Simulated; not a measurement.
C₄H₉B (`C=CB(C)C`), relaxed with RKS PBE0-D4/def2-TZVP from a PBE-D4/def2-SVP geometry. The force threshold is 0.005 eV/Å; the program also tests the step.

Charge 0, multiplicity 1.

Start:

```xyz
14

C     0.210    2.056    0.911
C     0.812    0.949    0.418
B     0.048   -0.304   -0.139
C    -1.526   -0.411   -0.128
C     0.914   -1.493   -0.720
H    -0.891    2.140    0.953
H     0.774    2.926    1.290
H     1.920    0.948    0.410
H    -1.817   -1.298    0.482
H    -1.895   -0.646   -1.152
H    -2.086    0.466    0.255
H     0.343   -2.359   -1.110
H     1.576   -1.114   -1.531
H     1.618   -1.860    0.062
```

```tsv
step	energy (eV)	largest force (eV/Å)	largest move (Å)
1	-4966.4856	0.645	0.000
2	-4966.5414	0.152	0.031
3	-4966.5449	0.106	0.012
4	-4966.5456	0.007	0.009
5	-4966.5456	0.004	0.008
6	-4966.5457	0.006	0.008
7	-4966.5457	0.009	0.010
8	-4966.5457	0.006	0.007
9	-4966.5457	0.002	0.004
```

End:

```xyz
14

C     0.207    2.033    0.905
C     0.807    0.952    0.403
B     0.050   -0.300   -0.134
C    -1.513   -0.407   -0.129
C     0.910   -1.486   -0.700
H    -0.875    2.103    0.969
H     0.760    2.894    1.272
H     1.897    0.963    0.375
H    -1.812   -1.302    0.431
H    -1.867   -0.587   -1.152
H    -2.062    0.445    0.275
H     0.339   -2.343   -1.062
H     1.547   -1.127   -1.519
H     1.612   -1.838    0.066
```

It took 31 s on 4 threads of a server CPU on a shared host, with 0.51 GiB of host memory at the peak.

Hardware for the timed runs behind this: 4 threads of Arm Neoverse V2. The machines were shared with other jobs. The program was a development build.
